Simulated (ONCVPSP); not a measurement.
## Building the ONCV potential for Ag (Z = 47) (PBEsol, scalar-relativistic).

Ag (Z = 47), optimised norm-conserving Vanderbilt (ONCV), made with ONCVPSP 4.0.1 (PBEsol, scalar-relativistic). Core [Kr], reference 4d10 5s1. Waves: 5s: rc 2.50 bohr, ncon 5, nbas 10, qcut 3 1/bohr, 1 projector; p scattering state at 0.2 Ha: rc 2.65 bohr, ncon 4, nbas 7, qcut 2.9 1/bohr, 2 projectors, debl 0.4 Ha; 4d: rc 1.45 bohr, ncon 5, nbas 9, qcut 11.4 1/bohr, 1 projector. Local part: polynomial inside 1.20 bohr (lpopt 4, dvloc0 0 Ha). Core correction: Teter function fitted to the true core (icmod 2), fcfact 0.2.

In the p channel the program set the typed energies aside and used 0.050, 0.450 Ha.

All-electron outer shells of the reference configuration (PBEsol, scalar-relativistic, ld1.x):

| shell | level (eV) | outermost node (bohr) | outermost maximum (bohr) |
| --- | --- | --- | --- |
| 4p | -58.51 | 0.44 | 0.87 |
| 4d | -7.45 | 0.43 | 1.04 |
| 5s | -4.42 | 1.11 | 2.49 |

**Question.** Estimate the cutoffs (Ha) at which the residual kinetic energy of the hardest occupied pseudo-wave falls to 1 and 0.1 mHa per electron.

**Answer.** 35 Ha and 42 Ha.

**Question.** Does the potential have ghost states?

**Answer.** Ghosts flagged at negative energy: s at -96.3 eV; GHOST(+) flagged for p at 19.4 eV. A true bound ghost makes a file unfit for plane-wave use.

**Question.** Which valence shell sets the plane-wave cutoff?

**Answer.** 4d: 35 Ha for 1 mHa per electron, against 4 Ha for 5s.

Its largest configuration-test error is -9.7 meV (4d10 5s0). 3 of 4 tests not solved or not reliable.

Time and hardware: the ONCVPSP run behind this took 3.3 s of wall time on one thread (processor not recorded).
